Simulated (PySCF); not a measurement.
Computed vibrations of [ThF2]2+

[ThF2]2+ (singlet). PySCF 2.14.0, RKS PBE0, Th Stuttgart RSC 1997 with ECP60, F def2-SVP; non-relativistic Hamiltonian with scalar-relativistic core potentials where named; density fitting; no spin-orbit coupling. Central differences of gradients.

```xyz
3

Th    0.0000    0.0000   -0.1578
F     1.6008    0.0000    0.9639
F    -1.6008    0.0000    0.9639
```

Run from Python with OMP_NUM_THREADS=2. Where DIIS fails, smearing, a level shift and second-order steps follow.
It took 21 s on 2 threads of Arm Neoverse V2, with other jobs on the host.

Question: What are the harmonic wavenumbers and infrared intensities?

Answer: Modes are labelled in C2v; negative numbers are unstable modes, those under 60 cm⁻¹ near the noise; a finer grid moves soft modes by up to 10 cm⁻¹.
```json
{"cm⁻¹": "100", "km/mol": "14.8", "symmetry": "a1"}
{"cm⁻¹": "715", "km/mol": "167.5", "symmetry": "b2"}
{"cm⁻¹": "736", "km/mol": "66.5", "symmetry": "a1"}
```

Question: Is this a minimum?

Answer: Yes. Ideal gas at 298.15 K and 1 bar: S = 293.2 J/(mol K), Cp = 48.0 J/(mol K), H − H(0 K) = 12.4 kJ/mol (rigid rotor, harmonic modes, spin degeneracy alone).
